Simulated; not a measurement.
Cost and result up the ladder for the cluster GeC₅ (6 atoms). Total charge 0; singlet. Geometry: PBE-D4/def2-SVP.

Cartesian coordinates in Å:
```
Ge -1.228 1.030 1.192
C -0.654 -0.825 0.482
C 0.188 0.063 -0.158
C 1.187 0.241 -1.015
C 2.159 0.500 -1.839
C -1.651 -1.009 1.337
```

The program on 4 threads of Arm Neoverse V2 on a shared host. Times are rough, and most runs start from the orbitals of an earlier one. No level here is sound enough to serve as a yardstick. Binding counts from free atoms at the same level (Ge triplet, C triplet; other spins of the atoms weren't run), without zero-point energy or a counterpoise term.

Correlated methods freeze 14 core orbitals; core or outer-core shells of Ge are correlated, in sets that lack core-valence functions. Another isomer (singlet) lies 0.20 eV lower at PBE0-D4/def2-TZVP; other spin states weren't run for this one.

Run but left out: B2PLYP/def2-TZVP (restricted singlet, unstable in another Hartree–Fock run and untested here).

Correlated methods converge slowly with the basis.

| level | functions | wall time | binding energy per atom (eV) | remarks |
| --- | --- | --- | --- | --- |
| PBE-D4/def2-SVP | 102 | 0.75 s | 5.40 | restricted SCF unstable in HF |
| PBE0-D4/def2-SVP | 102 | 1.1 s | 5.11 | restricted SCF unstable in HF |
| BLYP-D4/def2-TZVP | 203 | 1.6 s | 5.09 | restricted SCF unstable in HF |
| PBE-D4/def2-TZVP (with forces) | 203 | 1.8 s | 5.35 | restricted SCF unstable in HF |
| MP2/def2-TZVP | 203 | 2.7 s | 5.02 | restricted SCF unstable |
| CAM-B3LYP-D4/def2-TZVP | 203 | 2.8 s | 4.88 | restricted SCF unstable in HF |
| r2SCAN-D4/def2-TZVP | 203 | 3.4 s | 5.02 | restricted SCF unstable in HF |
| PBE0-D4/def2-TZVP | 203 | 3.5 s | 5.06 | restricted SCF unstable in HF |
| CCSD(T)/def2-TZVPP | 203 | 82 s | 4.75 | restricted SCF unstable |
